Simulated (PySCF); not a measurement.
**Computed properties of Al(H)2(Cl)(HOMe) (CH₆AlClO), SMILES CO.[AlH2][Cl] (of its parts, which are bonded in the computed structure), neutral, multiplicity 1**

Al(H)2(Cl)(HOMe) (CH₆AlClO), SMILES CO.[AlH2][Cl] (of its parts, which are bonded in the computed structure), neutral, multiplicity 1. The structure is a stationary point at PBE0-D3(BJ)/def2-SVP. One conformer was computed; it need not be the lowest. All values are computed for the isolated molecule unless a solvent is named; none is compared with measurement here.

**Structure.** All 24 harmonic modes at PBE0-D3(BJ)/def2-SVP (PySCF) are real, so it is a minimum.

**Vibrations.** The strongest infrared lines (harmonic, unscaled, degenerate partners summed) lie at 715 cm⁻¹ (405 km/mol, H 89 %, Al 9 %), 788 cm⁻¹ (305 km/mol, H 94 %), 1915 cm⁻¹ (290 km/mol, H 95 %). The softest mode is at 64 cm⁻¹ and the zero-point energy is 43.8 kcal/mol.

**Electronic structure.** B3LYP/def2-TZVP (PySCF) places the frontier levels at -7.36 and -0.73 eV, a gap of 6.63 eV, and gives a dipole moment of 5.82 D and a mean polarisability of 57.4 bohr³. PBE/def2-TZVP (PySCF) at the same geometry gives -6.28 and -1.29 eV, so its gap is 1.64 eV narrower. An orbital gap is neither the optical nor the fundamental gap.

**Excitations.** TDA-M06-2X/def2-SVPD (PySCF) has S1 at 6.20 eV (200 nm, f = 0.009, weak); the most intense of the 10 singlets computed lies at 8.32 eV (f = 0.12). T1 (TDA) is at 5.99 eV, 0.21 eV under S1. TDA-PBE/def2-SVPD (PySCF) puts S1 at 4.90 eV. No vertical singlet excitation falls in the visible range (under 3.1 eV).

**NMR.** GIAO shifts at PBE0/pcSseg-1 (PySCF) (non-relativistic, atoms alike by connectivity averaged): ¹³C at 54.6 ppm against TMS; ¹H from 2.0 to 4.5 ppm against TMS. Without spin–orbit terms, shifts of atoms bonded to Cl or Br come out too high.
